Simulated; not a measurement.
The numbers below are computed, except where a source is named.
Pa V, configuration [Rn] 5f1 (the NIST ground configuration).

Code: a radial shooting solver on a logarithmic mesh with Libxc functionals. Model: Dirac Kohn-Sham, BLYP, spin-unpolarised, spherical densities, point nucleus; open shells fill j = l - 1/2 first.

Energy parts (eV):
total: -742894.13
kinetic: 906435.61
electron-nucleus: -1910892.03
Hartree: 274330.99
exchange-correlation: -12768.69

Orbitals (lengths in bohr, moments of r in powers of bohr; r(90%) holds 90 % of the orbital's charge):
orbital  occ.  eigenvalue (eV)   <1/r>      <r^2>       <r^4>  r(90%)  small-component weight
1s1/2       2        -112840.8   120.7  0.0002695   2.070e-07  0.0256                1.24e-01
2s1/2       2        -21016.26   30.41   0.003980  0.00002827  0.0908                2.93e-02
2p1/2       2        -20254.86   30.30   0.002750  0.00001625  0.0788                2.94e-02
2p3/2       4        -16626.41   22.50   0.003918  0.00003016  0.0922                2.49e-02
3s1/2       2        -5312.310   11.07    0.02575    0.001007   0.221                1.00e-02
3p1/2       2        -4967.446   10.96    0.02317   0.0008568   0.213                9.97e-03
3p3/2       4        -4133.857   8.902    0.02931    0.001345   0.238                8.66e-03
3d3/2       4        -3587.472   8.806    0.02203   0.0008545   0.213                8.56e-03
3d5/2       6        -3417.473   8.386    0.02367   0.0009729   0.220                8.23e-03
4s1/2       2        -1371.060   4.740     0.1198     0.02060   0.467                3.62e-03
4p1/2       2        -1216.457   4.625     0.1198     0.02107   0.470                3.51e-03
4p3/2       4        -1000.328   3.916     0.1477     0.03184   0.521                3.01e-03
4d3/2       4        -754.0051   3.735     0.1476     0.03371   0.531                2.80e-03
4d5/2       6        -714.1670   3.588     0.1566     0.03782   0.546                2.68e-03
4f5/2       6        -390.7550   3.315     0.1518     0.04146   0.559                2.34e-03
4f7/2       8        -380.4847   3.260     0.1563     0.04386   0.567                2.29e-03
5s1/2       2        -330.9350   2.093     0.5200      0.3796   0.963                1.15e-03
5p1/2       2        -271.5283   1.980     0.5674      0.4601    1.01                1.05e-03
5p3/2       4        -221.0514   1.719     0.6998      0.7004    1.12                8.85e-04
5d3/2       4        -134.2444   1.497     0.8951       1.209    1.29                6.97e-04
5d5/2       6        -126.7635   1.443     0.9521       1.369    1.33                6.61e-04
5f5/2       1         -37.9223  0.9468      2.274       9.642    2.17                3.06e-04
5f7/2       0         -37.0744  0.9277      2.364       10.42    2.22                2.95e-04
6s1/2       2         -80.7746  0.8997      2.441       8.402    2.09                2.91e-04
6p1/2       2         -63.1108  0.8060      2.985       12.80    2.33                2.39e-04
6p3/2       4         -53.9643  0.7065      3.730       19.92    2.60                1.93e-04
6d3/2       0         -32.5893  0.5343      6.349       59.38    3.44                1.14e-04
6d5/2       0         -31.6340  0.5180      6.715       66.16    3.53                1.09e-04
7s1/2       0         -30.0584  0.4132      10.73       156.4    4.33                7.75e-05
7p1/2       0         -24.9118  0.3699      13.41       245.0    4.85                6.48e-05
7p3/2       0         -22.6984  0.3406      15.74       336.7    5.25                5.79e-05

The highest occupied level is 5f5/2 at -37.922 eV. The density falls to 0.001 e/bohr^3 at r = 3.49 bohr.

Cost: the calculation behind this took 0.31 s of wall time on one thread (processor not recorded).
